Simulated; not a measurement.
`[BH2][SbH][TeH]` + `CB(C)O` → `BCB(C)O` + `[SbH2][TeH]`  (formal exchange of groups at a B–Sb bond)

Program: an electronic-structure code. Geometries: PBE0-D4/def2-TZVP. ΔE: electronic, gas phase. CCSD(T)/CBS adds triple-zeta CCSD(T) − MP2 to the extrapolated MP2 energy (def2 sets, frozen cores). DFT in def2-TZVPP. B3LYP here is the variant with VWN-RPA as its local correlation; programs differ in this. def2 core potentials past Kr. For Sb, Te outer-core shells are correlated without core-valence functions, which leaves a few kJ/mol of doubt a bond. One conformer a species, not always the lowest.

`[BH2][SbH][TeH]`:

```xyz
7

B    -0.079    0.419    1.516
Sb   -0.808   -0.688   -0.249
Te    0.879    0.518   -2.056
H     0.067    1.600    1.452
H     0.054   -0.155    2.555
H     0.137   -2.077    0.046
H    -0.249    0.383   -3.264
```

`CB(C)O`:

```xyz
11

C    -0.175    1.483   -0.015
B    -0.189   -0.052   -0.341
C     0.482   -1.115    0.610
O    -0.811   -0.431   -1.494
H    -0.490    2.099   -0.858
H    -0.859    1.683    0.819
H     0.810    1.818    0.323
H     0.237   -2.155    0.375
H     1.573   -1.014    0.549
H     0.227   -0.934    1.658
H    -0.806   -1.383   -1.625
```

`BCB(C)O`:

```xyz
13

B     0.761   -0.140    1.718
C    -0.037   -0.921    0.659
B    -0.500    0.190   -0.394
C     0.236    0.398   -1.757
O    -1.559    0.997   -0.111
H     1.942    0.031    1.605
H     0.201    0.382    2.642
H    -0.944   -1.377    1.073
H     0.562   -1.663    0.126
H    -0.118    1.274   -2.303
H     0.094   -0.482   -2.395
H     1.318    0.484   -1.609
H    -1.956    0.826    0.747
```

`[SbH2][TeH]`:

Cartesian coordinates in Å:
```
Sb 0.599 1.149 -0.346
Te -1.453 0.100 1.180
H 0.235 0.223 -1.735
H 1.757 -0.003 0.156
H -1.138 -1.468 0.745
```

Question: Is it downhill or uphill in electronic energy at CCSD(T)/CBS, and by how much? (Best estimate.)

Answer: the program gave: Nearly level: ΔE = +1.5 kJ/mol.

Question: What do these levels give: PBE-D4, BLYP-D4, r2SCAN-D4, PBE0, B3LYP, MP2/def2-SVP, CCSD(T)/def2-SVP, HF/def2-TZVPP, SCS-MP2/def2-TZVPP, CCSD/def2-TZVPP, HF/CBS(def2), CCSD/CBS(def2)? (An estimate is asked.)

Answer: Computed: PBE-D4 -4.7, BLYP-D4 -6.6, r2SCAN-D4 -7.1, PBE0 -4.3, B3LYP -6.3, MP2/def2-SVP -10.2, CCSD(T)/def2-SVP -10.4, HF/def2-TZVPP -4.2, SCS-MP2/def2-TZVPP -0.5, CCSD/def2-TZVPP -2.1, HF/CBS(def2) -4.6, CCSD/CBS(def2) 1.0 kJ/mol.

Question: What do rigid-rotor, harmonic-oscillator terms from PBE0-D4/def2-TZVP frequencies (298.15 K, 1 bar) make of the CCSD(T)/CBS value? (Estimate.)

Answer: The calculation gave: ΔZPE = -5.4 kJ/mol, ΔH = -5.0 kJ/mol, ΔS = -7 J/(mol·K), ΔG = -3.1 kJ/mol. Modes under 50 cm⁻¹ make the entropy rough.

Largest T1 diagnostic among the species: 0.013.

At CCSD(T), def2-SVP lies −11.8 kJ/mol from the extrapolated value and def2-TZVPP −3.1 kJ/mol. Leaving LDA and LC-ωPBE aside and taking each functional with its dispersion term where it has one, the values, not all of them listed here, spread over 12.3 kJ/mol, from B97M-V to PBE-QIDH. LDA lies −6.7 kJ/mol from PBE without D4.

Wall-clock times of runs on species here (5 to 13 atoms): BLYP-D4/def2-TZVPP single point (4 runs), 1.2 to 3.4 s each; PBE-D4/def2-TZVPP single point (4 runs), 1.6 to 3.5 s each; r2SCAN-D4/def2-TZVPP single point (4 runs), 2.9 to 6 s each; CCSD(T)/def2-SVP single point (4 runs), 1.7 to 7 s each; PBE0-D4/def2-TZVP relaxation (4 runs), 11 s to 1.8 min each; PBE0-D4/def2-TZVP vibrational analysis (4 runs), 47 s to 3.3 min each. They ran on 2 to 4 threads of Arm Neoverse V1 or Arm Neoverse V2 (where recorded). Some hosts were shared, and the program was a development build.
